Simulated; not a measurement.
Reactions of C3H7Ga (`C=C[CH2][GaH2]`).

Calculated with an electronic-structure code (gas phase, PBE0-D4/def2-TZVP geometries, no zero-point term in ΔE). CBS: MP2 limit from def2 TZ/QZ plus the TZ coupled-cluster correction, frozen cores. This one scheme is used for every species, atoms too. DFT in def2-TZVPP. B3LYP here is the variant with VWN-RPA as its local correlation; programs differ in this. No spin–orbit coupling; open shells (•) take unrestricted orbitals. Spin–orbit coupling would lower the free atoms: a little for C; clearly for Ga. Elements past krypton have def2 core potentials. For Ga, Ge, Se, Te outer-core shells are correlated without core-valence functions, so the limit isn't a true one: a few kJ/mol of doubt a bond, and 10 to 20 or more in all where bonds break to atoms. Scalar relativity is left out up to krypton. One conformer a species, not always the lowest.

```
                                                                reaction  B3LYP-D4 (kJ/mol)  CCSD/CBS(def2) (kJ/mol)  r2SCAN-D4 (kJ/mol)
                                    `C=C[CH2][GaH2]` → 3 C• + Ga• + 7 H•               3944                     3905                3976
         `C=C[CH2][GaH2]` + `CB(N)[TeH]` → `C[B]([GaH2])[TeH]` + `C=CCN`                199                      200                 212
                   `C=C[CH2][GaH2]` + CH₃OH → `CO[CH2][GaH2]` + ethylene                 66                       74                  84
                 `C=C[CH2][GaH2]` + `N[SiH3]` → `C=CCN[SiH3]` + `[GaH3]`                 65                       75                  83
                       `C=C[CH2][GaH2]` + H₂Se → `[GaH2][SeH]` + propene               -127                     -124                -117
                     `C=C[CH2][GaH2]` + CH₃NH₂ → `C[NH][GaH2]` + propene                -67                      -63                 -55
                      `C=C[CH2][GaH2]` + `BC` → `B[CH2][GaH2]` + propene                -31                      -29                 -19
`C=C[CH2][GaH2]` + `F[SiH2][GeH3]` → `C=C[SiH](F)[GeH3]` + `[CH3][GaH2]`                -37                      -35                 -25
                       `C=C[CH2][GaH2]` + `BNB` → `BN(B)CC=C` + `[GaH3]`                 62                       71                  78
            `C=C[CH2][GaH2]` + dimethylamine → `C[N](C)[GaH2]` + propene                -68                      -63                 -55
```

Task: Give the CCSD(T)/CBS values in the same order. (Best estimate.)

Result: The calculation gave: 3960, 203, 79, 81, -118, -58, -25, -30, 75, -60 kJ/mol.

Largest T1 diagnostic: 0.015, for `C[N](C)[GaH2]`.

Wall-clock times of runs on species here (3 to 15 atoms): PBE0-D4/def2-TZVPP single point (24 runs), 0.5 to 4.2 s each on 2 to 4 threads, plus one NVIDIA H100 GPU for one of the runs; r2SCAN-D4/def2-TZVPP single point (24 runs), 1.1 to 6.5 s each on 2 to 4 threads, plus one NVIDIA H100 GPU for one of the runs; PBE0-D4/def2-TZVP relaxation (24 runs), 2.3 s to 2.7 min each on 2 to 4 threads, plus one NVIDIA H100 GPU for one of the runs; PBE0-D4/def2-TZVP vibrational analysis (23 runs), 4.5 s to 4.2 min each on 2 to 4 threads, plus one NVIDIA H100 GPU for one of the runs. They ran on various AMD EPYC, Arm Neoverse and Intel Xeon processors (where recorded). Some hosts and some GPUs were shared with other jobs. The program was a development build.
